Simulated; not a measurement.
Results of a calculation; reference values are marked as such.
All-electron atom: At I in [Hg] 6p5. Code: a radial shooting solver on a logarithmic mesh with Libxc functionals. Model: Dirac Kohn-Sham, LDA (Slater exchange, VWN5 correlation), spin-unpolarised, spherical densities, point nucleus; open shells fill j = l - 1/2 first.

Spin-orbit splittings of the eigenvalues, e(l+1/2) - e(l-1/2), with zeta = 2 splitting/(2l+1) and mean radii in bohr:

| shell | occ. | splitting (eV) | zeta (eV) | <r> j=l-1/2 | <r> j=l+1/2 |
|---|---|---|---|---|---|
| 2p | 6 | 2598 | 1732 | 0.05197 | 0.06127 |
| 3p | 6 | 585.6 | 390.4 | 0.1560 | 0.1729 |
| 3d | 10 | ? | ? | 0.1498 | 0.1549 |
| 4p | 6 | 146.5 | 97.67 | 0.3634 | 0.3986 |
| 4d | 10 | 27.31 | 10.93 | 0.4002 | 0.4113 |
| 4f | 14 | 6.498 | 1.857 | 0.4150 | 0.4209 |
| 5p | 6 | 30.09 | 20.06 | 0.8340 | 0.9207 |
| 5d | 10 | 3.934 | 1.574 | 1.104 | 1.142 |
| 6p | 5 | 2.996 | 1.998 | 2.374 | 2.764 |

Estimate the 3d splitting.

Answer. 123.2 eV (zeta = 49.28 eV).

Timing: the run behind this took 0.2 s on one thread (processor not recorded).
